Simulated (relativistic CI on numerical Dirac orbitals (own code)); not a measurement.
# Md4+: 5d photoemission

Computed with this model: Dirac-Coulomb-Breit CI, KLI orbitals optimised for each configuration, QED by a radiative potential, multiplet model of photoemission in the sudden approximation, unscaled Slater integrals; configurations [Rn] 5f11 → [Xe] 4f14 5d9 5f11 6s2 6p6; 80 K; Lorentzian 0.8 eV and Gaussian 0.6 eV FWHM. Energies are those of the free ion, without screening or charge transfer. The energies are binding energies and can lie tens of eV above those of solids. S is read from ⟨S²⟩ = S(S + 1).

free ion: ground-state S = 1.43, centroid 206.89 eV. Peaks (eV, height): 192.5 (100), 193.9 (96), 196.5 (37), 200.2 (23), 202.1 (59), 207.3 (41), 209.1 (42), 211.8 (19), 212.6 (23), 219.0 (55), 220.2 (49), 224.3 (48), 227.3 (57).

Strongest unbroadened transitions for free ion:

```tsv
Energy (eV)	Relative strength
192.43	100.0
193.86	78.2
194.30	17.1
195.44	11.3
196.54	10.3
196.69	10.5
197.74	9.3
198.69	9.5
202.09	48.9
205.56	12.6
207.38	15.5
209.03	19.0
211.61	9.9
212.68	19.7
218.93	50.9
220.25	41.1
224.29	47.4
227.33	57.3
```
